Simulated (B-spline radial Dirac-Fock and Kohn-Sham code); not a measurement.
## Compton profile of Cf²⁷⁺

System: Cf²⁷⁺ in the configuration [Xe] 4f14 5d3.

The computed values come from a radial atomic solver: the impulse approximation on configuration-average Dirac-Fock orbitals. pz is in atomic units of momentum; subshell profiles are per electron, for a selection of subshells; open shells are spread over both j values by their weights.

```
  pz  J total   J 4p1/2   J 4d5/2   J 5p1/2   J 5d5/2
   0    3.891    0.0643    0.0542     0.123     0.107
 0.4    3.876    0.0643    0.0542     0.123     0.107
0.56    3.862    0.0643    0.0542     0.123     0.107
 0.8    3.831    0.0643    0.0542     0.123     0.107
 1.1    3.775    0.0642    0.0542     0.121     0.107
 1.6    3.640    0.0640    0.0542     0.116     0.106
 2.2    3.412    0.0632    0.0541     0.102     0.102
 3.2    2.944    0.0599    0.0535    0.0664    0.0808
 4.5    2.408    0.0513    0.0506    0.0266    0.0398
 6.3    1.931    0.0341    0.0410    0.0120    0.0103
 8.9    1.362    0.0134    0.0217   0.00951   0.00740
  13   0.7541   0.00478   0.00480   0.00186   0.00246
  18   0.4194   0.00414   0.00234   0.00124  0.000611
  25   0.2115   0.00137   0.00187  0.000498  0.000519
  36  0.08928  0.000277  0.000574  7.99e-05  0.000174
  50  0.03760  0.000242  9.76e-05  6.81e-05  2.99e-05
  71  0.01439  0.000109  8.88e-06  3.14e-05  2.71e-06
```

J(0) = 3.891. The 5p3/2 subshell gives the largest part, 14 %.

Mean momentum ⟨p⟩ by subshell (a.u.): 1s1/2 127, 2s1/2 44.9, 2p1/2 57.8, 2p3/2 44.5, 3s1/2 22.0, 3p1/2 26.1, 3p3/2 22.1, 3d3/2 26.6, 3d5/2 25.4, 4s1/2 11.9, 4p1/2 13.4, 4p3/2 11.8, 4d3/2 13.3, 4d5/2 12.8, 4f5/2 14.2, 4f7/2 14.0, 5s1/2 6.60, 5p1/2 7.17, 5p3/2 6.54, 5d3/2 7.04, 5d5/2 6.87.
